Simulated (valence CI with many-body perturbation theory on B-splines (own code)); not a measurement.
The numbers below are computed, except where a source is named.
**Energy levels of Rf⁹⁰⁺**

Method: configuration interaction combined with many-body perturbation theory (CI+MBPT): four valence electrons over a frozen Dirac-Fock core [Ne], radial functions for each j: 11 s, 11 p, 10 d, 8 f, 5 g, 2 h, with the one-electron correlation potential Σ1 (screened to all orders), the two-electron term Σ2, the three-electron term Σ3, Breit, model QED; selected single and double excitations, second order for the rest, scaled by the run's own slope (own B-spline code, finite nucleus).

The last digits are not significant, and no measured levels were compared; by estimate large intervals hold to a few tenths of a per cent, small ones and those within an open d or f shell to about a per cent. Among the levels kept, up to 670 cm⁻¹ of a level comes from second order outside the variational space, and about a tenth of that is noise between levels of different J, which matters for small intervals.

Levels 46 to 90 of 171, with energies above the lowest level, (3s^2 3p1/2^2) J=0. "Leading %" is the weight of the configuration and term that name the level; weights of strongly mixed levels are sums over their largest components and can fall short. In the jj column 3d3/2^4 stands for four electrons in 3d with j = 3/2.

| No. | Configuration | Term | J | E (× 10³ cm⁻¹) | Leading % | Leading jj | Second component |
| --- | --- | --- | --- | --- | --- | --- | --- |
| 46 | 3s2 3p 3d | 1P° | 1 | 38298 | 61 | 3s^2 3p3/2 3d5/2 (99 %) | 28 % 3s2 3p 3d 3P° |
| 47 | 3s2 3d2 | 3P | 0 | 38490 | 34 | 3s^2 3d3/2^2 (54 %) | 32 % 3s 3p2 3d 3P |
| 48 | 3s 3p 3d2 | 5G° | 2 | 39440 | 33 | 3s 3p1/2 3d3/2^2 (73 %) | 24 % 3s 3p 3d2 3F° |
| 49 | 3p3 3d | 3P° | 0 | 39704 | 43 | 3p1/2^2 3p3/2 3d3/2 (65 %) | 15 % 3p3 3d 5D° |
| 50 | 3s 3p 3d2 | 5G° | 3 | 39728 | 14 | 3s 3p1/2 3d3/2^2 (70 %) | 14 % 3s 3p 3d2 3G° |
| 51 | 3s 3p 3d2 | 5G° | 2 | 39750 | 19 | 3p1/2^2 3p3/2 3d3/2 (54 %) | 14 % 3p3 3d 3D° |
| 52 | 3s 3p2 3d | 5D | 4 | 39800 | 45 | 3s 3p1/2 3p3/2 3d5/2 (99 %) | 35 % 3s 3p2 3d 5F |
| 53 | 3p3 3d | 3D° | 1 | 39812 | 28 | 3p1/2^2 3p3/2 3d3/2 (81 %) | 22 % 3p3 3d 3P° |
| 54 | 3p3 3d | 3F° | 3 | 39959 | 19 | 3p1/2^2 3p3/2 3d3/2 (70 %) | 15 % 3p3 3d 3G° |
| 55 | 3s 3p2 3d | 3P | 2 | 40060 | 34 | 3s 3p1/2 3p3/2 3d5/2 (96 %) | 17 % 3s 3p2 3d 5P |
| 56 | 3s 3p2 3d | 3G | 5 | 40079 | 65 | 3s 3p1/2 3p3/2 3d5/2 (100 %) | 35 % 3s 3p2 3d 5F |
| 57 | 3s 3p2 3d | 3F | 3 | 40173 | 37 | 3s 3p1/2 3p3/2 3d5/2 (99 %) | 35 % 3s 3p2 3d 5P |
| 58 | 3s 3p 3d2 | 3D° | 1 | 40282 | 33 | 3s 3p1/2 3d3/2^2 (98 %) | 21 % 3s 3p 3d2 5F° |
| 59 | 3s 3p2 3d | 3D | 3 | 40301 | 58 | 3s 3p1/2 3p3/2 3d5/2 (95 %) | 15 % 3s 3p2 3d 3F |
| 60 | 3s 3p 3d2 | 3P° | 0 | 40308 | 34 | 3s 3p1/2 3d3/2^2 (65 %) | 29 % 3s 3p 3d2 5D° |
| 61 | 3s 3p2 3d | 3P | 1 | 40343 | 32 | 3s 3p1/2 3p3/2 3d5/2 (99 %) | 28 % 3s 3p2 3d 3D |
| 62 | 3s 3p2 3d | 3F | 4 | 40360 | 41 | 3s 3p1/2 3p3/2 3d5/2 (95 %) | 31 % 3s 3p2 3d 1G |
| 63 | 3s 3p 3d2 | 3P° | 1 | 40388 | 14 | 3s 3p1/2 3d3/2^2 (83 %) | 10 % 3s 3p 3d2 5D° |
| 64 | 3s 3p2 3d | 1D | 2 | 40409 | 34 | 3s 3p1/2 3p3/2 3d5/2 (97 %) | 16 % 3s 3p2 3d 3P |
| 65 | 3s 3p 3d2 | 3D° | 2 | 40434 | 15 | 3s 3p1/2 3d3/2^2 (81 %) | 13 % 3s 3p 3d2 5F° |
| 66 | 3s 3p2 3d | 3D | 3 | 40470 | 30 | 3s 3p1/2 3p3/2 3d5/2 (81 %) | 18 % 3s2 3d2 3F |
| 67 | 3s 3p2 3d | 3F | 4 | 40495 | 48 | 3s 3p1/2 3p3/2 3d5/2 (83 %) | 21 % 3s 3p2 3d 3G |
| 68 | 3s 3p2 3d | 3P | 1 | 40530 | 19 | 3s 3p1/2 3p3/2 3d5/2 (82 %) | 18 % 3s2 3d2 3P |
| 69 | 3s2 3d2 | 3P | 2 | 40674 | 15 | 3s 3p1/2 3p3/2 3d5/2 (69 %) | 13 % 3s 3p2 3d 1D |
| 70 | 3s 3p2 3d | 3F | 3 | 40694 | 21 | 3s 3p1/2 3p3/2 3d5/2 (81 %) | 20 % 3s 3p2 3d 1F |
| 71 | 3s 3p2 3d | 3D | 1 | 40699 | 28 | 3s 3p1/2 3p3/2 3d5/2 (91 %) | 22 % 3s 3p2 3d 3S |
| 72 | 3s 3p2 3d | 3P | 0 | 40729 | 54 | 3s 3p1/2 3p3/2 3d5/2 (97 %) | 41 % 3s 3p2 3d 1S |
| 73 | 3s 3p2 3d | 3D | 2 | 40839 | 33 | 3s 3p1/2 3p3/2 3d5/2 (99 %) | 27 % 3s 3p2 3d 3P |
| 74 | 3s2 3d2 | 3F | 3 | 41119 | 58 | 3s^2 3d3/2 3d5/2 (58 %) | 13 % 3s 3p2 3d 3F |
| 75 | 3s2 3d2 | 1G | 4 | 41198 | 61 | 3s^2 3d3/2 3d5/2 (78 %) | 18 % 3s2 3d2 3F |
| 76 | 3s2 3d2 | 3P | 2 | 41225 | 33 | 3s^2 3d3/2 3d5/2 (65 %) | 17 % 3s2 3d2 1D |
| 77 | 3s2 3d2 | 3P | 1 | 41277 | 73 | 3s^2 3d3/2 3d5/2 (73 %) | 10 % 3s 3p2 3d 3P |
| 78 | 3p2 3d2 | 3F | 2 | 42474 | 41 | 3p1/2^2 3d3/2^2 (99 %) | 20 % 3p2 3d2 5G |
| 79 | 3s 3p 3d2 | 5G° | 3 | 42768 | 30 | 3s 3p1/2 3d3/2 3d5/2 (95 %) | 20 % 3s 3p 3d2 5F° |
| 80 | 3p2 3d2 | 3P | 0 | 42808 | 59 | 3p1/2^2 3d3/2^2 (99 %) | 24 % 3p2 3d2 5D |
| 81 | 3s 3p 3d2 | 3D° | 2 | 42821 | 23 | 3s 3p1/2 3d3/2 3d5/2 (87 %) | 19 % 3s 3p 3d2 5D° |
| 82 | 3p3 3d | 3F° | 4 | 42830 | 23 | 3s 3p1/2 3d3/2 3d5/2 (52 %) | 12 % 3s 3p 3d2 3G° |
| 83 | 3s 3p 3d2 | 5D° | 1 | 42895 | 36 | 3s 3p1/2 3d3/2 3d5/2 (98 %) | 34 % 3s 3p 3d2 5P° |
| 84 | 3s 3p 3d2 | 5G° | 4 | 42937 | 27 | 3s 3p1/2 3d3/2 3d5/2 (70 %) | 18 % 3s 3p 3d2 3G° |
| 85 | 3p3 3d | 3D° | 2 | 43044 | 20 | 3p1/2^2 3p3/2 3d5/2 (69 %) | 16 % 3p3 3d 3P° |
| 86 | 3s 3p 3d2 | 3G° | 3 | 43142 | 42 | 3s 3p1/2 3d3/2 3d5/2 (99 %) | 15 % 3s 3p 3d2 3F° |
| 87 | 3s 3p 3d2 | 3G° | 5 | 43144 | 33 | 3s 3p1/2 3d3/2 3d5/2 (100 %) | 31 % 3s 3p 3d2 3H° |
| 88 | 3p3 3d | 3D° | 3 | 43167 | 19 | 3p1/2^2 3p3/2 3d5/2 (57 %) | 9 % 3p3 3d 1F° |
| 89 | 3s 3p 3d2 | 3H° | 4 | 43194 | 46 | 3s 3p1/2 3d3/2 3d5/2 (94 %) | 22 % 3s 3p 3d2 1G° |
| 90 | 3s 3p 3d2 | 3D° | 2 | 43235 | 25 | 3s 3p1/2 3d3/2 3d5/2 (98 %) | 11 % 3s 3p 3d2 1D° |

Where two levels of one J and parity lie close, their mixing, g and order are uncertain.

The calculation behind this needed 1.9 min of wall time on one thread of Arm Neoverse V2. The host was shared with other jobs.
